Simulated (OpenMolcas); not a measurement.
## Pa4+: moving the ligands

Pa4+ with 8 ligands (oxide) in square antiprismatic coordination (D4d) at 2.39 Å, a polar angle of 59.6° against the regular 57.3°. A charge of +1.5 e stands 3.2 Å behind each ligand. Ligand basis ANO-RCC-VDZP.

```json
{"Program": "OpenMolcas", "Method": "CASSCF", "Basis": "ANO-RCC-VDZP [8s7p5d3f1g]", "Scalar Hamiltonian": "DKH2, point nucleus", "Active space": "1 electron in 7 orbitals (5f)", "State averaging": "2S+1 = 2 odd, 7 roots", "Spin-orbit coupling": "RASSI with atomic mean-field integrals over the reference wave functions"}
```

Runs around this geometry, states. Energies in cm-1 above the lowest state or level, χT in cm3 K/mol.

| R (Å) | Ground state | First state of that spin | First gap with spin-orbit (degeneracies) | Width of lowest J | χT at 300 K |
| --- | --- | --- | --- | --- | --- |
| 2.28 | 2S+1 = 2 | 540.2 | 1630 (2, 2) | 1709 | 0.465 |
| 2.39 | 2S+1 = 2 | 260.9 | 1433 (2, 2) | 1684 | 0.497 |
| 2.47 | 2S+1 = 2 | 207.1 | 1326 (2, 2) | 1652 | 0.513 |

Taking the width of the lowest J multiplet as R^-n, n = -ln(1652 / 1709) / ln(2.47 / 2.28) = 0.4 between the shortest and longest distance.

The oxide ions are held by bare point charges, a crude embedding. No measured value stands beside these numbers; the geometry was imposed, not optimised, and the real ion may take another.

A state without a sure symmetry label is named by its multiplicity alone.

Run times: 3 timed runs behind this (inputs of 9 atoms) took 2.1 to 2.5 min of wall time each, on one thread of Arm Neoverse V2. Launch command: `OMP_NUM_THREADS=1 MOLCAS_MEM=2457 MOLCAS_PROJECT=a pymolcas a.inp > a.log`. The hosts were shared with other jobs.
